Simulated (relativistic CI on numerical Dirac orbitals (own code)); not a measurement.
What each ingredient does to the levels of Pa74+

Base calculation: Dirac-Coulomb-Breit CI, orbitals from a KLI potential per configuration, model QED (radiative potential, 1s self-energy scaled to tabulated hydrogen-like ionisation energies), unscaled Slater integrals.

CI space (outside the closed core [Ne]): 3s2.3p5, 3s2.3p4.3d, 3s.3p6, 3s.3p5.3d, 3s.3p4.3d2, 3p6.3d, 3s2.3p3.3d.4p, 3s2.3p4.4s, 3s.3p4.3d.4s, 3p6.4s, 3s2.3p4.4p, 3p6.4p, 3s2.3p3.3d2, 3s2.3p2.3d3, 3s.3p3.3d3, 3s2.3p2.3d2.4s, 3s2.3p2.3d2.4p. Double excitations out of closed p, d and f shells are left out; levels of such configurations are missing from the list, as are those of other unlisted configurations, and high levels can miss mixing partners.

The lowest level and the first level of each name with at least 55 % of one term (blank where a level has no safe partner in the second run):

```csv
Level,Base (eV),Shift (eV)
3s2.3p5 2P°_3/2,0.00,0.00
3s2.3p4.3d 4F_9/2,518.77,-3.50
3s2.3p4.3d 2P_1/2,530.79,-0.34
3s2.3p4.3d 2D_5/2,557.49,-2.55
3s2.3p5 2P°_1/2,964.37,+2.46
3s.3p6 2S_1/2,1232.61,+35.66
3s2.3p4.3d 4D_1/2,1259.11,-4.20
3s2.3p4.3d 2G_7/2,1281.27,-1.77
```

At this charge energies of transitions that change n are usually good to better than 1 %, and those within a shell (Δn = 0) to a few per cent.

Task: One thing was changed in a second run, which moved the levels as shown. Which?
A. non-relativistic limit
B. QED terms removed
C. Breit term removed
D. configuration mixing switched off

Result: D. Configuration mixing switched off. Without mixing, levels that were pushed by configurations of the same parity and J return to their single-configuration places.

LS names give the leading component of a level, which can be under half, so a name can repeat, a term be missing and a line seem to break the LS rules.

Time and hardware: two timed runs behind this took 2.1 s of wall time each, on one thread of Arm Neoverse N1. The hosts were shared with other jobs.
